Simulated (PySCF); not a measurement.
Isomers of C6H7FO2, one GFN2-xTB conformer each. Single-point energies are computed at PBE0/pcSseg-1 (PySCF, gas phase, no added dispersion term), electronic only.

```csv
SMILES,GFN2-xTB relative energy (kJ/mol)
COC1=C[C@@H](F)C=CO1,41.7
C[C@@H]1C(=O)CC(=O)[C@H]1F,0.0
CC(=O)O[C@@H]1[C@H]2[C@@H](F)[C@@H]12,129.8
C=C/C=C(/OC)C(=O)F,125.1
FCOC1=CCC=CO1,53.2
CO/C=C(\C)C(F)=C=O,157.4
C=C/C(=C/C(=O)F)OC,97.3
```

Conformers: `[CH3:1][O:2][C:3]1=[CH:4][C@@H:5]([F:6])[CH:7]=[CH:8][O:9]1` with C1–O2–C3–C4 176°; `[CH3:1][C@@H:2]1[C:3](=[O:4])[CH2:5][C:6](=[O:7])[C@H:8]1[F:9]` with C1–C2–C3–O4 67°, C2–C3–C5–C6 11°, C3–C5–C6–O7 150°, C5–C6–C8–F9 -84°; `[CH3:1][C:2](=[O:3])[O:4][C@@H:5]1[C@H:6]2[C@@H:7]([F:8])[C@@H:9]12` with C1–C2–O4–C5 -179°, C2–O4–C5–C6 -143°; `[CH2:1]=[CH:2]/[CH:3]=[C:4](/[O:5][CH3:6])[C:7](=[O:8])[F:9]` with C1–C2–C3–C4 177°, C3–C4–O5–C6 -2°, C3–C4–C7–O8 178°; `[F:1][CH2:2][O:3][C:4]1=[CH:5][CH2:6][CH:7]=[CH:8][O:9]1` with F1–C2–O3–C4 180°, C2–O3–C4–C5 180°; `[CH3:1][O:2]/[CH:3]=[C:4](\[CH3:5])[C:6]([F:7])=[C:8]=[O:9]` with C1–O2–C3–C4 -178°, C3–C4–C6–F7 1°; `[CH2:1]=[CH:2]/[C:3](=[CH:4]/[C:5](=[O:6])[F:7])[O:8][CH3:9]` with C1–C2–C3–C4 176°, C3–C4–C5–O6 -19°, C2–C3–O8–C9 166°.

**Question.** What does PBE0/pcSseg-1 give for the same structures?

**Answer.** 
| SMILES | PBE0/pcSseg-1 E (Eh) | PBE0/pcSseg-1 (kJ/mol) | GFN2-xTB (kJ/mol) | point group |
| --- | --- | --- | --- | --- |
| C[C@@H]1C(=O)CC(=O)[C@H]1F | -482.55296 | 0.0 | 0.0 | C1 |
| C=C/C(=C/C(=O)F)OC | -482.52323 | 78.1 | 97.3 | C1 |
| C=C/C=C(/OC)C(=O)F | -482.51551 | 98.3 | 125.1 | near Cs |
| COC1=C[C@@H](F)C=CO1 | -482.50766 | 118.9 | 41.7 | C1 |
| FCOC1=CCC=CO1 | -482.50200 | 133.8 | 53.2 | Cs |
| CC(=O)O[C@@H]1[C@H]2[C@@H](F)[C@@H]12 | -482.49555 | 150.7 | 129.8 | – |
| CO/C=C(\C)C(F)=C=O | -482.46950 | 219.1 | 157.4 | near Cs |

Both levels put the same isomer lowest; measured from each level's own lowest isomer, the values differ by up to 80.6 kJ/mol (FCOC1=CCC=CO1: 53.2 against 133.8). As drawn, the highest has cumulated double bonds and a C=C bond outside aromatic rings, which the lowest lacks.

**Question.** Which frontier levels, dipoles and rotational constants go with these structures?

**Answer.** 
```tsv
SMILES	HOMO (eV, PBE0/pcSseg-1)	LUMO (eV)	dipole (D)	A, B, C (MHz)
C[C@@H]1C(=O)CC(=O)[C@H]1F	-7.51	-1.72	1.50	2178, 1450, 1250
C=C/C(=C/C(=O)F)OC	-7.37	-2.14	3.91	2938, 1025, 787.6
C=C/C=C(/OC)C(=O)F	-6.82	-2.12	4.59	1900, 1368, 799.5
COC1=C[C@@H](F)C=CO1	-6.61	0.04	3.36	3524, 1154, 931.2
FCOC1=CCC=CO1	-6.10	0.09	2.92	4816, 919.1, 779.4
CC(=O)O[C@@H]1[C@H]2[C@@H](F)[C@@H]12	-7.99	0.14	4.08	4582, 844.2, 755.0
CO/C=C(\C)C(F)=C=O	-5.68	-2.01	2.50	3624, 829.3, 680.8
```

Time and hardware: 7 timed runs behind this (PBE0/pcSseg-1 NMR shielding; inputs of 16 atoms) took 21 to 33 s of wall time each (median 29 s), on one thread of Arm Neoverse V1 or Arm Neoverse V2 (where recorded). Some hosts were shared, so the times are rough.
